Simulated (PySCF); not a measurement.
A GIAO shielding run with PySCF 2.14.0 with density-fitted response routines (density fitting, non-relativistic, gas phase) on `C#C[SiH2][C@@H](CF)C(Cl)Cl`, C₅H₇Cl₂FSi:

```
$ OMP_NUM_THREADS=1 python probes_run.py task.json out

{"job": {"kind": "nmr", "xc": "PBE0", "basis": "pcSseg-1"}, "charge": 0, "multiplicity": 1}
C      3.170846     0.314199     1.119142
C      2.091516    -0.208865     1.032447
Si     0.432311    -1.018500     0.927007
C     -0.419335    -0.222358    -0.613460
C     -1.913500    -0.504806    -0.561436
F     -2.117034    -1.825137    -0.236327
C     -0.132017     1.251125    -0.696511
Cl    -0.643206     2.090592     0.783028
Cl    -0.945247     2.022105    -2.095994
H      4.116232     0.771469     1.190878
H      0.590050    -2.444123     0.648009
H     -0.349619    -0.736144     2.127551
H     -0.013516    -0.681620    -1.520100
H     -2.411012    -0.335059    -1.521568
H     -2.399382     0.088935     0.218897
H      0.935314     1.447131    -0.812975
```

Hardware: 1 thread of an Arm Neoverse V1, shared host. The job also computes population analyses, field gradients.

Question: How large is the calculation?

Answer: 94 electrons, 209 basis functions and 1153 auxiliary functions.

Question: How long does it take, and how much memory does it need?

Answer: 56 s of wall time, with 14 SCF cycles and 5 response iterations; peak memory 0.92 GiB. Times on a shared host scatter by some tens of per cent.
